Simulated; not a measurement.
Consider the redistribution: `C[SiH2][CH2][SbH2]` + `[SiH3]N[SiH2]Cl` → `[SiH3][CH2][SbH2]` + `CN([SiH3])[SiH2]Cl`.

Program: an electronic-structure code. Geometries: PBE0-D4/def2-TZVP. ΔE: electronic, gas phase. CCSD(T)/CBS is the MP2 limit (def2-TZVPP, def2-QZVPP) plus CCSD(T) − MP2 in def2-TZVPP, frozen cores. Functionals use def2-TZVPP. Elements past krypton have def2 core potentials. For Sb outer-core shells are correlated without core-valence functions, which leaves a few kJ/mol of doubt a bond. Each species was taken in one conformer, which may not be the lowest.

(1) Is it downhill or uphill in electronic energy at CCSD(T)/CBS, and by how much? (Best estimate.)

(2) What do these levels give: B97M-V, r2SCAN0-D4, PBE-QIDH, revPBE, r2SCANh, r2SCAN0, CAM-B3LYP, LC-ωPBE, HF/def2-TZVPP, SCS-MP2/def2-TZVPP, HF/def2-QZVPP, MP2/CBS(def2)? (An estimate is asked.)

(3) What do rigid-rotor, harmonic-oscillator terms from PBE0-D4/def2-TZVP frequencies (298.15 K, 1 bar) make of the CCSD(T)/CBS value? (Estimate.)

Largest T1 diagnostic among the species: 0.013.

## Answers

(1) The program gave: Uphill: ΔE = +19.3 kcal/mol.

(2) The calculation gave: B97M-V 19.9, r2SCAN0-D4 19.9, PBE-QIDH 19.3, revPBE 19.1, r2SCANh 19.9, r2SCAN0 20.0, CAM-B3LYP 18.7, LC-ωPBE 19.6, HF/def2-TZVPP 18.6, SCS-MP2/def2-TZVPP 18.3, HF/def2-QZVPP 18.6, MP2/CBS(def2) 20.1 kcal/mol.

(3) The program gave: ΔZPE = -0.6 kcal/mol, ΔH = +18.6 kcal/mol, ΔS = -5 J/(mol·K), ΔG = +19.0 kcal/mol. Modes under 50 cm⁻¹ make the entropy rough.

At CCSD(T), def2-SVP lies −5.1 kcal/mol from the extrapolated value and def2-TZVPP −0.8 kcal/mol. Leaving LDA and LC-ωPBE aside and taking each functional with its dispersion term where it has one, the values, not all of them listed here, spread over 2.3 kcal/mol, from BLYP-D4 to B97M-V. LDA lies −1.1 kcal/mol from PBE without D4.

Wall-clock times of runs on species here (10 to 13 atoms): BLYP-D4/def2-TZVPP single point (4 runs), 1.1 to 3.1 s each; LC-wPBE/def2-TZVPP single point (2 runs), 2.5 to 3.9 s each; CCSD(T)/def2-SVP single point (4 runs), 2.1 to 5.5 s each; B97M-V/def2-TZVPP single point (4 runs), 4 to 14 s each; PBE0-D4/def2-TZVP relaxation (4 runs), 27 to 96 s each; PBE0-D4/def2-TZVP vibrational analysis (4 runs), 87 s to 3.2 min each. They ran on 2 to 4 threads of various AMD EPYC, Arm Neoverse and Intel Xeon processors (where recorded). Some hosts were shared with other jobs. The program was a development build.
